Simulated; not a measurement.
Reactions of C2H7FSSi (`C[SiH2]SCF`).

Isolated molecules relaxed with PBE0-D4/def2-TZVP; ΔE leaves out vibrations. CBS: MP2 limit from def2 TZ/QZ plus the TZ coupled-cluster correction, frozen cores. This one scheme is used for every species. Elements past krypton have def2 core potentials. For Sn outer-core shells are correlated without core-valence functions, which leaves a few kJ/mol of doubt a bond. One conformer a species, not always the lowest.

**Question.** Order these by ΔE at CCSD(T)/CBS, lowest first. (Best estimate.)
A. `C[SiH2]SCF` + `[SiH3][AlH][SnH3]` → `C[SiH2][AlH][SnH3]` + `FCS[SiH3]`
B. `C[SiH2]SCF` → `C[Si](C)(F)S`
C. `C[SiH2]SCF` → `C[SiH2]C(F)S`
D. `C[SiH2]SCF` + `BCCBC` → `CBC[SiH2]C` + `BCSCF`
E. `C[SiH2]SCF` + `CBCC` → `CC[SiH2]C` + `CBSCF`
F. `C[SiH2]SCF` + H₂ → `FCS[SiH3]` + CH₄
G. `C[SiH2]SCF` + `OC(O)Cl` → `COC(O)Cl` + `FCS[SiH3]`

**Answer.** B (-3.02 eV), E (-0.30 eV), F (-0.19 eV), A (+0.14 eV), D (+0.32 eV), C (+0.75 eV), G (+0.95 eV).

Largest T1 diagnostic: 0.014, for `[SiH3][AlH][SnH3]`.

Wall times of runs on species here: PBE0-D4/def2-TZVP vibrational analysis (11 runs), 0.15 s to 3.7 min each. They ran on 2 to 4 threads of various Arm Neoverse and Intel Xeon processors (where recorded). Some shared hosts; development build.
